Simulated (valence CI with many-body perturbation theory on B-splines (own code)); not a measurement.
**Ac XXV: electric-dipole lines**

Method: valence CI with perturbative core correlation (CI+MBPT): five valence electrons over a frozen Dirac-Fock core [Kr] 4d10 4f14, a basis of 11 s, 11 p, 10 d, 8 f, 5 g, 2 h functions for each j, with the one-electron correlation potential Σ1 (screened to all orders), the two-electron term Σ2, the three-electron term Σ3, Breit, model QED; selected single and double excitations, second order for the rest, scaled by the run's own slope (own B-spline code, finite nucleus).

No measured levels were compared; by estimate levels hold to about 250 cm⁻¹ or 0.2 % of their energy and the worst to 1 %, as in measured heavy ions of charge 2 to 7; those with d or f electrons hold less well. The list stops below the first excitations out of the core.

Lines 1 to 22 of 22 in falling wavelength, among levels below 120.20 eV, chosen from the strongest by gf and those to the six lowest levels. Wavelengths and rates use the calculated energies, so an error of 2000 cm⁻¹ moves a line at 3927 Å by 7.9 % and its rate by three times that or more. Electric multipoles are in the length gauge, E1 and E2 with the static RPA response of the core. Weak lines are less certain than strong ones. Lines between different terms over intervals too small for the method are left out, as are lines whose strength nearly cancels. The highest levels of a list are the least certain.

Levels are named by their leading jj configuration (3d3/2^4 stands for four electrons in 3d with j = 3/2), which in mixed levels can hold well under half, so a name can repeat and another be missing.

| λ vac (Å) | Upper | Lower | A (s⁻¹) | log gf | Branch % |
| --- | --- | --- | --- | --- | --- |
| 3927 | (5s^2 5p3/2^3) J=3/2 | (5s^2 5p1/2^2 5d5/2) J=5/2 | 1.51e+03 | -4.85 | 0.1 |
| 2755 | (5s 5p1/2^2 5p3/2^2) J=5/2 | (5s^2 5p3/2^3) J=3/2 | 4.29e+03 | -4.53 | 0.0 |
| 1166 | (5s 5p1/2^2 5p3/2^2) J=1/2 | (5s^2 5p3/2^3) J=3/2 | 6.24e+05 | -3.59 | 0.0 |
| 1065 | (5s 5p1/2^2 5p3/2^2) J=3/2 | (5s^2 5p3/2^3) J=3/2 | 1.41e+06 | -3.02 | 0.0 |
| 878.6 | (5s^2 5p3/2^3) J=3/2 | (5s^2 5p1/2^2 5d3/2) J=3/2 | 4.17e+04 | -4.71 | 1.6 |
| 337.9 | (5s^2 5p1/2^2 5d3/2) J=3/2 | (5s^2 5p1/2 5p3/2^2) J=1/2 | 1.68e+06 | -3.94 | 0.0 |
| 305.4 | (5s^2 5p1/2^2 5d3/2) J=3/2 | (5s^2 5p1/2 5p3/2^2) J=5/2 | 9.15e+07 | -2.29 | 0.9 |
| 283.9 | (5s^2 5p1/2^2 5d3/2) J=3/2 | (5s^2 5p1/2 5p3/2^2) J=3/2 | 8.42e+06 | -3.39 | 0.1 |
| 240.5 | (5s^2 5p1/2^2 5d5/2) J=5/2 | (5s^2 5p1/2 5p3/2^2) J=5/2 | 1.09e+09 | -1.25 | 2.1 |
| 226.9 | (5s^2 5p1/2^2 5d5/2) J=5/2 | (5s^2 5p1/2 5p3/2^2) J=3/2 | 1.54e+09 | -1.15 | 2.9 |
| 209.4 | (5s 5p1/2^2 5p3/2^2) J=5/2 | (5s^2 5p1/2 5p3/2^2) J=5/2 | 3.84e+09 | -0.82 | 2.0 |
| 201.8 | (5s 5p1/2^2 5p3/2^2) J=1/2 | (5s^2 5p1/2 5p3/2^2) J=1/2 | 1.56e+10 | -0.72 | 10.9 |
| 199.0 | (5s 5p1/2^2 5p3/2^2) J=5/2 | (5s^2 5p1/2 5p3/2^2) J=3/2 | 5.87e+09 | -0.68 | 3.1 |
| 198.5 | (5s 5p1/2^2 5p3/2^2) J=3/2 | (5s^2 5p1/2 5p3/2^2) J=1/2 | 2.68e+04 | -6.20 | 0.0 |
| 186.8 | (5s 5p1/2^2 5p3/2^2) J=3/2 | (5s^2 5p1/2 5p3/2^2) J=5/2 | 1.87e+10 | -0.41 | 6.3 |
| 181.2 | (5s 5p1/2^2 5p3/2^2) J=1/2 | (5s^2 5p1/2 5p3/2^2) J=3/2 | 1.46e+07 | -3.84 | 0.0 |
| 178.6 | (5s 5p1/2^2 5p3/2^2) J=3/2 | (5s^2 5p1/2 5p3/2^2) J=3/2 | 6.35e+09 | -0.92 | 2.1 |
| 132.1 | (5s^2 5p1/2^2 5d3/2) J=3/2 | (5s^2 5p1/2^2 5p3/2) J=3/2 | 9.65e+09 | -1.00 | 99.0 |
| 118.3 | (5s^2 5p1/2^2 5d5/2) J=5/2 | (5s^2 5p1/2^2 5p3/2) J=3/2 | 5.01e+10 | -0.20 | 95.0 |
| 110.2 | (5s 5p1/2^2 5p3/2^2) J=5/2 | (5s^2 5p1/2^2 5p3/2) J=3/2 | 1.79e+11 | 0.29 | 94.9 |
| 104.5 | (5s 5p1/2^2 5p3/2^2) J=1/2 | (5s^2 5p1/2^2 5p3/2) J=3/2 | 1.27e+11 | -0.38 | 89.1 |
| 103.6 | (5s 5p1/2^2 5p3/2^2) J=3/2 | (5s^2 5p1/2^2 5p3/2) J=3/2 | 2.73e+11 | 0.24 | 91.6 |

The calculation behind this took 2 min of wall time on one thread of Arm Neoverse V1. The host was shared with other jobs, which can slow a run.
